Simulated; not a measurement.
Isolated molecules relaxed with PBE0-D4/def2-TZVP; ΔE leaves out vibrations. CBS: MP2 limit from def2 TZ/QZ plus the TZ coupled-cluster correction, frozen cores. DFT in def2-TZVPP. One conformer a species, not always the lowest.

Consider the ligand exchange at the Si–C bond: `[SiH3]C1O[SiH2]O1` + `[OH][Al]([F])[F]` → `[F][Al]([F])[O][SiH3]` + `C1O[SiH2]O1`.

Task: Is it downhill or uphill in electronic energy at CCSD(T)/CBS, and by how much? (An estimate is asked.)

Result: Computed: Downhill: ΔE = -130.3 kJ/mol.

Task: What do these levels give: ωB97X-V, r2SCAN, MP2/def2-TZVPP, CCSD(T)/def2-TZVPP, SCS-MP2/def2-QZVPP, CCSD/CBS(def2)? (An estimate is asked.)

Result: Computed: ωB97X-V -129.6, r2SCAN -128.7, MP2/def2-TZVPP -134.1, CCSD(T)/def2-TZVPP -131.8, SCS-MP2/def2-QZVPP -139.0, CCSD/CBS(def2) -135.6 kJ/mol.

Largest T1 diagnostic among the species: 0.013.

In def2-TZVPP, CCSD(T) changes the Hartree–Fock value by +32.0 kJ/mol (the triples alone add +5.2 kJ/mol) and MP2 changes it by +29.7 kJ/mol. The D4 term adds +5.6 kJ/mol with B3LYP and +3.0 kJ/mol with PBE0; it sums over pairs of atoms, weighted by their polarisabilities, and B3LYP, whose exchange is more repulsive, gets the larger term. From PBE to PBE0 (25 % exact exchange), in def2-TZVPP and without D4, ΔE moves by −11.1 kJ/mol.

B3LYP here is the variant with VWN-RPA as its local correlation; programs differ in this.

Wall times of runs on species here (5 to 11 atoms): PBE0-D4/def2-TZVPP single point (4 runs), 1.2 to 4.8 s each on 2 to 4 threads; CCSD(T)/def2-TZVPP single point (4 runs), 3.8 s to 2.1 min each on 2 to 4 threads, plus one NVIDIA H100 GPU for one of the runs. They ran on AMD EPYC 7R13 or Arm Neoverse V2 (where recorded). Some hosts and some GPUs were shared, so the times are rough. The program was a development build.
